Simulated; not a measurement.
Results of a calculation; reference values are marked as such.
Lr2+, 101 electrons, occupied as [Rn] 5f14 7s1 (the NIST ground configuration).

Code: a radial shooting solver on a logarithmic mesh with Libxc functionals. Model: non-relativistic Kohn-Sham, TPSS, spin-unpolarised, spherical densities, point nucleus; meta-GGA in the generalised Kohn-Sham scheme; relativity is left out, which matters for an element this heavy.

Energy parts (hartree):
| part | energy |
|---|---|
| total | -33561.4821 |
| kinetic | 33555.4898 |
| electron-nucleus | -79597.9661 |
| Hartree | 13004.7019 |
| exchange-correlation | -523.7077 |

Orbitals (lengths in bohr, moments of r in powers of bohr; r(max) is where P^2 peaks):
| orbital | occ. | eigenvalue (hartree) | r(max) |
|---|---|---|---|
| 1s | 2 | -4670.243 | 0.009744 |
| 2s | 2 | -828.8853 | 0.05254 |
| 2p | 6 | -804.8598 | 0.04062 |
| 3s | 2 | -216.9427 | 0.1410 |
| 3p | 6 | -204.9203 | 0.1318 |
| 3d | 10 | -182.5328 | 0.1023 |
| 4s | 2 | -58.26454 | 0.3029 |
| 4p | 6 | -52.48297 | 0.2987 |
| 4d | 10 | -41.67127 | 0.2849 |
| 4f | 14 | -26.53433 | 0.2366 |
| 5s | 2 | -13.25832 | 0.6054 |
| 5p | 6 | -10.86030 | 0.6184 |
| 5d | 10 | -6.58087 | 0.6485 |
| 5f | 14 | -1.43073 | 0.7337 |
| 6s | 2 | -2.24576 | 1.300 |
| 6p | 6 | -1.57904 | 1.415 |
| 7s | 1 | -0.54876 | 3.236 |

The highest occupied level is 7s at -14.932 eV. Virial ratio -V/T = 2.00018.

The run behind this took 0.18 s of wall time on one thread of Arm Neoverse N1. The host was shared with other jobs, which can slow a run.
